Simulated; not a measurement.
Two members of one family (Series GeH2MeX), computed with an electronic-structure code in the gas phase. Binding counts from free atoms in the multiplicity of their measured ground term, without zero-point energy. A dash marks a value that wasn't run or was left out as unsound. The structures are stationary points that may keep the symmetry of their start.

First: GeH2Me(NHMe) (singlet, charge 0, PBE0-D4/def2-SVP geometry).

```tsv
atom	x (Å)	y (Å)	z (Å)
Ge1	0.547	-0.210	0.655
H2	0.104	0.448	1.979
H3	0.767	-1.726	0.921
C4	2.178	0.586	-0.046
H5	3.007	0.458	0.666
H6	2.027	1.660	-0.226
H7	2.466	0.108	-0.993
N8	-0.793	0.129	-0.555
C9	-2.150	-0.280	-0.285
H10	-0.521	-0.045	-1.519
H11	-2.336	-1.374	-0.344
H12	-2.442	0.039	0.729
H13	-2.854	0.208	-0.981
```

| level | HOMO (eV) | LUMO (eV) | gap (eV) | vertical IE (eV) | vertical triplet (eV) | binding per atom (eV) |
| --- | --- | --- | --- | --- | --- | --- |
| PBE-D4/def2-TZVP | -5.07 | 0.11 | 5.18 | 8.41 | 5.21 | 3.59 |
| r2SCAN-D4/def2-TZVP | -5.34 | 0.58 | 5.92 | 8.39 | 5.28 | 3.54 |
| B3LYP-D4/6-31G | -5.77 | 1.00 | 6.77 | – | – | 3.49 |
| PBE0-D4/def2-SVP | -6.29 | 1.38 | 7.67 | – | – | 3.56 |
| PBE0-D4/def2-TZVP | -6.45 | 0.94 | 7.39 | 8.52 | 5.43 | 3.55 |

Second: GeH2Me(OiPr) (singlet, charge 0, PBE0-D4/def2-SVP geometry).

Cartesian coordinates in Å:
```
Ge 0.575 -1.056 -1.240
H 1.172 -0.094 -2.293
H 1.721 -1.758 -0.473
C -0.675 -2.301 -2.041
H -1.497 -1.746 -2.516
H -1.096 -2.959 -1.266
H -0.176 -2.918 -2.803
O -0.394 -0.145 -0.049
C 0.199 0.626 0.973
C -0.851 0.834 2.048
C 0.734 1.945 0.431
H 1.049 0.067 1.421
H -1.711 1.381 1.631
H -0.446 1.407 2.896
H -1.212 -0.137 2.419
H 1.508 1.779 -0.336
H -0.082 2.521 -0.033
H 1.180 2.553 1.232
```

Estimate how these quantities change from the first to the second (second minus first).


```tsv
level	Δ HOMO (eV)	Δ LUMO (eV)	Δ gap (eV)	Δ vertical IE (eV)	Δ vertical triplet (eV)	Δ binding per atom (eV)
PBE-D4/def2-TZVP	-0.91	-0.21	0.70	0.66	0.82	0.31
r2SCAN-D4/def2-TZVP	-0.95	-0.29	0.66	–	1.00	0.31
B3LYP-D4/6-31G	-1.12	-0.28	0.84	–	–	0.29
PBE0-D4/def2-SVP	-1.10	-0.34	0.75	–	–	0.32
PBE0-D4/def2-TZVP	-1.04	-0.19	0.85	0.86	1.03	0.30
```

Wall times with 13 to 18 atoms in the input: B3LYP-D4/6-31G single point (2 runs), 1.2 to 1.9 s each; PBE0-D4/def2-SVP single point (2 runs), 1.4 to 2.8 s each; PBE-D4/def2-TZVP single point (6 runs), 2.1 to 7.5 s each; PBE0-D4/def2-TZVP single point (6 runs), 2.5 to 19 s each; r2SCAN-D4/def2-TZVP single point (5 runs), 3.8 to 17 s each; PBE0-D4/def2-SVP relaxation (2 runs), 12 to 42 s each. They ran on 4 threads of Arm Neoverse V1. Launch command of the longest: `dft run in.yaml --threads 4 --pin off --events-out ev --progress --plain --max-ram 4787MiB`. The times give a sense of scale, and aren't a controlled comparison. The hosts were shared with other jobs. The program was a development build.
